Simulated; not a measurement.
One change: `B[SiH2]B(C)[SiH3]` becomes `CB(O)[SiH3]`.

PBE0-D4/def2-TZVP geometries, multiplicity 1. Each molecule was computed in one conformer, which needn't be the lowest.

```tsv
property	`B[SiH2]B(C)[SiH3]`
size of the dipole moment (B3LYP/def2-TZVPP) / D	1.17
HOMO–LUMO gap (PBE0/def2-TZVPP) / eV	4.37
HOMO–LUMO gap (B3LYP/def2-TZVPP) / eV	4.04
LUMO energy (PBE0/def2-TZVPP) / eV	-2.87
size of the dipole moment (PBE/def2-TZVPP) / D	1.23
HOMO–LUMO gap (PBE/def2-TZVPP) / eV	2.44
```

Give the same properties after the change, and the shifts. (Estimate.)

The program gave:
```
                                        property  `CB(O)[SiH3]`  shift
size of the dipole moment (B3LYP/def2-TZVPP) / D           0.51  -0.66
            HOMO–LUMO gap (PBE0/def2-TZVPP) / eV           6.95   2.58
           HOMO–LUMO gap (B3LYP/def2-TZVPP) / eV           6.57   2.53
              LUMO energy (PBE0/def2-TZVPP) / eV          -0.72   2.15
  size of the dipole moment (PBE/def2-TZVPP) / D           0.54  -0.69
             HOMO–LUMO gap (PBE/def2-TZVPP) / eV           4.75   2.31
```

With PBE0 the HOMO falls by 0.42 eV and the LUMO rises by 2.15 eV, so the gap widens by about 2.57 eV. PBE moves the HOMO by -0.20 eV and ωB97M-V by -0.55 eV. Dipoles are sizes alone; their direction can turn.

B3LYP here is the variant with VWN-RPA as its local correlation; programs differ in this.

Positive LUMOs are unbound, so they and the gaps depend on the basis.

Wall-clock times of runs on species here (11 to 15 atoms): PBE0-D4/def2-TZVPP single point (2 runs), 1.8 to 3.8 s each on 2 to 4 threads; B97M-V/def2-TZVPP single point, 11 s on 2 threads; PBE0-D4/def2-TZVP relaxation (2 runs), 15 to 63 s each on 2 to 4 threads; PBE0-D4/def2-TZVP vibrational analysis, 3.1 min on 2 threads. They ran on AMD EPYC 9R45 or Intel Xeon Platinum 8259CL. The hosts were shared, so the times are rough. The program was a development build.
